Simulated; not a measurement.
The structure below was handed to an optimiser as a first guess. [YCl3]+ (intended: bonds Y1–Cl2, Y1–Cl3, Y1–Cl4), all coordinates scaled by 1.25.

```xyz
4

Y      0.0000     0.0000     0.0000
Cl     2.9509    -0.4818    -0.8129
Cl    -1.1195    -1.2708     2.5948
Cl    -1.8314     1.7527    -1.7819
```
Charge +1, spin multiplicity 2.

Level of theory: PBE0/def2-TZVP with def2 ECPs, unrestricted.

After 7 energy evaluations the energy has fallen by 87.6 kcal/mol and the intended bonds are there. The end point (D3h): first-order saddle, 49i cm⁻¹. The lowest imaginary mode moves mainly Y1, Cl2, Cl3, Cl4. The symmetry of the start probably held the run here.
Pushed off the saddle, the structure relaxes by a further 3.05 kcal/mol and now the bonds are those of the previous point (now against before: sorted bond angles differing by up to 18°). The end point (C3v): saddle of order 2, 75i, 75i cm⁻¹. The lowest imaginary mode moves mainly Cl3, Cl4, Cl2, Y1.
Followed downhill from there, the structure relaxes by a further 10.1 kcal/mol and now the bonds are those of the previous point (now against before: Cl–Y 2.35/2.50 against 2.44 Å; sorted bond angles differing by up to 37°, perhaps another electronic state). The end point (Cs): minimum.

Final geometry:
Bond lengths (Å): Y1–Cl2 2.504, Y1–Cl3 2.504, Y1–Cl4 2.345; angles (°): Cl2–Y1–Cl3 64.6, Cl2–Y1–Cl4 114.1, Cl3–Y1–Cl4 114.1.

At the end point <S²> = 0.76. Spin–orbit coupling is left out, which matters for heavy atoms. The multiplicity was held at 2; other spin states were not compared, and one may lie lower. Bonds are judged by distance (1.2 times the sum of covalent radii, 1.32 for bridging hydrogen, 1.5 where pieces are held stiffly; atoms across a flat four-ring of two O, N, S or halogen bridges, and doubly bridged s-block atoms, are not joined).
